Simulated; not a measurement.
Results of a calculation; reference values are marked as such.
Ionisation ladder of neodymium, from Nd to Nd21+. Each ion is in the ground configuration listed by NIST, and IE = E(next ion) - E(this ion). Level of theory: scalar-relativistic Kohn-Sham, LDA (Slater exchange, VWN5 correlation), spin-polarised, spherical densities, finite nucleus; open shells are filled with parallel spins first (spin-orbit coupling, left out, can overturn this in heavy ions); Fermi nuclear charge, rms radius 4.9123 fm (a radial shooting solver on a logarithmic mesh with Libxc functionals).

species          configuration  E (hartree)  IE, Delta-SCF (eV)  -e(HOMO) (eV)     HOMO  <r> HOMO (bohr)  IE, NIST (eV)       kind  error (eV)
Nd                [Xe] 4f4 6s2   -9616.6885               5.670          2.711    4f up             1.10          5.525       exp.      +0.145
Nd+               [Xe] 4f4 6s1   -9616.4801              11.236          8.735    4f up             1.09          10.78  semi-emp.      +0.453
Nd2+                  [Xe] 4f4   -9616.0672              23.652         15.726    4f up             1.07          22.09  semi-emp.      +1.562
Nd3+                  [Xe] 4f3   -9615.1980              41.270         31.992    4f up            0.963          40.60  semi-emp.      +0.670
Nd4+                  [Xe] 4f2   -9613.6814              68.966         50.837    4f up            0.895              -                      -
Nd5+     [Kr] 4d10 4f2 5s2 5p5   -9611.1469              82.399         66.526    4f up            0.879             84     theory      -1.601
Nd6+     [Kr] 4d10 4f2 5s2 5p4   -9608.1188              96.087         82.919    4f up            0.864             99     theory      -2.913
Nd7+     [Kr] 4d10 4f2 5s2 5p3   -9604.5877              114.41         99.969    4f up            0.850            114     theory        +0.4
Nd8+     [Kr] 4d10 4f2 5s2 5p2   -9600.3832              129.38         117.37    4f up            0.834            136     theory        -6.6
Nd9+     [Kr] 4d10 4f2 5s2 5p1   -9595.6285              144.52         135.32    4f up            0.819            152     theory        -7.5
Nd10+        [Kr] 4d10 4f2 5s2   -9590.3173              166.85         153.77    4f up            0.803            168     theory        -1.1
Nd11+        [Kr] 4d10 4f1 5s2   -9584.1856              193.95         180.13    4f up            0.771            195     theory        -1.1
Nd12+            [Kr] 4d10 5s2   -9577.0582              226.18         217.68       5s             1.22            221     theory        +5.2
Nd13+            [Kr] 4d10 5s1   -9568.7461              245.45         236.86    5s up             1.20          243.0  semi-emp.        +2.4
Nd14+                [Kr] 4d10   -9559.7261              391.31         375.50       4d            0.665            389     theory        +2.3
Nd15+                 [Kr] 4d9   -9545.3457              423.62         407.52  4d down            0.656            420     theory        +3.6
Nd16+                 [Kr] 4d8   -9529.7778              456.53         440.14  4d down            0.647            453     theory        +3.5
Nd17+                 [Kr] 4d7   -9513.0007              489.98         473.34  4d down            0.639            489     theory        +1.0
Nd18+                 [Kr] 4d6   -9494.9945              523.92         507.05  4d down            0.631            522     theory        +1.9
Nd19+                 [Kr] 4d5   -9475.7409              567.06         549.51    4d up            0.621            562     theory        +5.1
Nd20+                 [Kr] 4d4   -9454.9019              602.92         585.10    4d up            0.614            602     theory        +0.9
Nd21+                 [Kr] 4d3   -9432.7450              639.32         621.24    4d up            0.606            638     theory        +1.3

Reference values: NIST Atomic Spectra Database (exp. = measured, semi-emp. = semi-empirical, theory = theoretical value adopted there). Errors are taken from the NIST values before rounding. The ionisation energy per charge of the ion left behind rises most, in proportion, at Nd14+ ([Kr] 4d10), from 17.532 to 26.087 eV. Against the entries that are not theoretical the mean signed error is +3.3 % and the largest +7.1 %. Open shells are spherical and high-spin; term and fine-structure splittings are not resolved. Spin-orbit splitting is averaged out at the scalar-relativistic level. No tabulated value is given for the 4+ ions of Nd, Pm and Eu to Yb, where it belongs to another shell than the one emptied here.

Cost: 23 timed runs behind this took 0.17 to 0.26 s of wall time each (median 0.21 s), on one thread (processor not recorded).
